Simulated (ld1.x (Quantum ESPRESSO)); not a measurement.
**How hard is this Hg (Z = 80) RRKJ potential?**

Hg (Z = 80), norm-conserving RRKJ (Kleinman–Bylander form), made with ld1.x (Quantum ESPRESSO) 7.5 (PBEsol, scalar-relativistic). Core [Xe] 4f14, reference 5d10 6s1 6p0 (charge +1). Waves: 6p (bound, empty): rc 2.05 bohr; 5d (bound): rc 2.25 bohr; 6s (bound): rc 1.90 bohr. Local part: the s channel. Core correction: a·sin(br)/r model core inside 2.00 bohr.

The pseudo-atom Hamiltonian at the reference potential is diagonalised in spherical Bessel functions j_l(qr) that vanish at 20 bohr, with q² up to the cutoff. All-electron valence levels (Ry): 6p -0.5427, 5d -1.3873, 6s -1.0849.

Q: How do the lowest levels (Ry) of each channel move with the cutoff, and are there ghosts?

A:

```
cutoff (Ry)     p #1     d #1     s #1     f #1  Σ f·Δε (mRy)
          8  -0.4559  -0.4359  -1.0706  -0.0498        9529.3
         12  -0.4872  -0.7440  -1.0722  -0.0498        6446.3
         21  -0.5341  -1.3074  -1.0827  -0.0498         801.6
         30  -0.5425  -1.3840  -1.0837  -0.0498          34.8
         45  -0.5427  -1.3873  -1.0847  -0.0498           0.9
         55  -0.5427  -1.3873  -1.0848  -0.0498           0.3
        400  -0.5427  -1.3873  -1.0849  -0.0498           0.0
```

Result: no extra level below or beside the all-electron valence levels (p, d, s, f tested); 10 mRy is reached at 35 Ry and 1 mRy at 45 Ry.

Its largest configuration-test error is -388 meV.

Timing: the run behind this took 3.4 s (wall time) on one thread (processor not recorded).
